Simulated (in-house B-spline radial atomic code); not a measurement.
# Cm VI (Cm5+): [Ar] 3d10 4s2 (4p1/2)1 (4p3/2)4 4d10 4f14 5s2 5p6 5d10 5f7 6s1 6p6 (with a hole in an inner shell)

Level of theory: Dirac-Hartree-Fock, average of the jj configuration, Fermi nucleus of rms radius 5.81532 fm; calculated with an all-electron radial atomic-structure program (B-spline basis).

Z_r = [3n² - l(l+1)]/(2<r>); Z_e = n√(-2ε); the last column is Slater's effective charge. Values are occupation-weighted means over j. An effective charge above Z reflects the relativistic contraction of the inner shells.

```
shell  electrons   ε (eV)  <r> (bohr)     Z_r    Z_e  Slater
   1s          2  -129320     0.01281  117.13  97.49   95.70
   2s          2   -24832     0.05287  113.48  85.44   91.85
   2p          6   -20796     0.04977  100.47  78.19   91.85
   3s          2  -6513.7      0.1378   97.98  65.64   84.75
   3p          6  -5371.4       0.142   88.00  59.61   84.75
   3d         10  -4249.7      0.1312   80.04  53.02   74.85
   4s          2  -1804.5      0.2978   80.59  46.07   68.60
   4p          5  -1385.1      0.3242   70.95  40.36   68.60
   4d         10   -999.7      0.3324   63.18  34.29   57.85
   4f         14  -589.99      0.3241   55.54  26.34   46.45
   5s          2  -476.39      0.6131   61.16  29.59   39.20
   5p          6  -349.26      0.6816   53.55  25.33   39.20
   5d         10  -201.48      0.7923   43.54  19.24   25.85
   6s          1   -123.2       1.314   41.10  18.06   13.65
   6p          6  -84.624       1.554   34.12  14.96   13.65
   5f          7  -72.361       1.072   29.40  11.53   16.90
```

The least bound orbital is 5f7/2 at -71.67 eV, while the most diffuse is 6p3/2 (<r> = 1.616 bohr against 1.08 bohr): energy order and size order differ. The part-filled 4p shell lies below the filled 6p shell in orbital energy.

For the 1s electron the small component carries 14.1 % of the norm, the zero-frequency Breit interaction raises the level by 592 eV, self-energy by 417.3 eV, and vacuum polarisation lowers it by 111 eV.

The run behind this took 2.9 s on one thread (processor not recorded).
